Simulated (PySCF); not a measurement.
# Computed structure and properties of [Lr(HCN)]3+

System: [Lr(HCN)]3+ (singlet); start: template (C∞v). Method: PySCF 2.14.0, RKS PBE0, Lr Stuttgart RSC 1997 with ECP60, N def2-SVP, C def2-SVP, H def2-SVP; non-relativistic Hamiltonian with scalar-relativistic core potentials where named; density fitting; no spin-orbit coupling.

Input of the relaxation:

```python
mol = gto.M(atom='''
Lr     0.00000     0.00000    -0.28705
N      0.00000     0.00000     2.18695
C      0.00000     0.00000     3.34695
H      0.00000     0.00000     4.41695''',
    basis={'Lr': 'Stuttgart RSC 1997', 'N': 'def2-SVP', 'C': 'def2-SVP', 'H': 'def2-SVP'},
    ecp={'Lr': 'Stuttgart RSC 1997'},
    charge=3, spin=0)
mf = dft.RKS(mol, xc='PBE0')
mf.grids.atom_grid = (50, 194)  # f atoms: unpruned, at least (60, 302)
mf = mf.density_fit()  # fitting sets: Lr AutoAux, N def2-universal-JKFIT, C def2-universal-JKFIT, H def2-universal-JKFIT
mf.conv_tol = 1e-08; mf.max_cycle = 55
mf.kernel(dm0)  # dm0: converged density of the start geometry
# quasi-Newton relaxation in Cartesian coordinates to a largest gradient under 0.00045 Eh/bohr, steps kept in the point group
```

Run from Python with OMP_NUM_THREADS=2; the lines above give its settings. Where DIIS fails, smearing, a level shift and second-order steps follow.
It took 78 s on 2 threads of Intel(R) Xeon(R) Platinum 8259CL CPU @ 2.50GHz (Skylake/Cascade Lake), with other jobs on the host, from the converged density of the start.

Course of the relaxation:

```json
{"step": "0", "energy above end (eV)": "0.5635", "largest force component within the symmetry (eV/Å)": "2.636"}
{"step": "1", "energy above end (eV)": "0.1379", "largest force component within the symmetry (eV/Å)": "1.711"}
{"step": "2", "energy above end (eV)": "0.1049", "largest force component within the symmetry (eV/Å)": "2.110"}
{"step": "3", "energy above end (eV)": "0.0057", "largest force component within the symmetry (eV/Å)": "0.554"}
{"step": "4", "energy above end (eV)": "0.0004", "largest force component within the symmetry (eV/Å)": "0.201"}
{"step": "5", "energy above end (eV)": "0.0003", "largest force component within the symmetry (eV/Å)": "0.246"}
{"step": "6", "energy above end (eV)": "0.0000", "largest force component within the symmetry (eV/Å)": "0.007"}
{"step": "7", "energy above end (eV)": "0.0000", "largest force component within the symmetry (eV/Å)": "0.000"}
```

Relaxed geometry (C∞v):

```xyz
4

Lr    0.0000    0.0000   -0.0608
N     0.0000    0.0000    2.0921
C     0.0000    0.0000    3.2572
H     0.0000    0.0000    4.3753
```

```tsv
contact	Å
Lr1–N2 (HCN)	2.153
```

On the finer grid (75, 302):

* HOMO: -27.53 eV
* LUMO: -20.74 eV
* Dipole about the centre of mass: 7.40 D
* Set of Mulliken populations of Lr1 outside the core potential: s 4.13, p 12.05, d 10.29, f 14.01
* D3(BJ) dispersion energy (not in the energies): -0.070 eV

```
atom  Mulliken (e)  Löwdin (e)  spin (e)
 Lr1          2.51        2.21      0.00
  N2         -0.20        0.00      0.00
  C3          0.36        0.60      0.00
  H4          0.33        0.20      0.00
```

On the grid (50, 194), as all that follows. Harmonic modes: a minimum; lowest 283 cm⁻¹ (negative: unstable), highest 3140 cm⁻¹, zero-point energy 0.497 eV.

Taking off one HCN (charge 0, singlet; the rest: singlet) in vacuum, both parts rigid, costs 6.39 eV; the small basis without counterpoise inflates it. Parting with an electron moved from the ligand to the metal can be far cheaper, even downhill.

Rigid scan of HCN along the line from its metal:

```tsv
distance to N2 (Å)	energy (eV)
1.85	1.117
1.95	0.426
2.05	0.092
2.15	0.000
2.25	0.069
2.35	0.243
2.55	0.755
```

One start shape was tried, so this needn't be the lowest isomer.

No other spin state of this charge was computed.
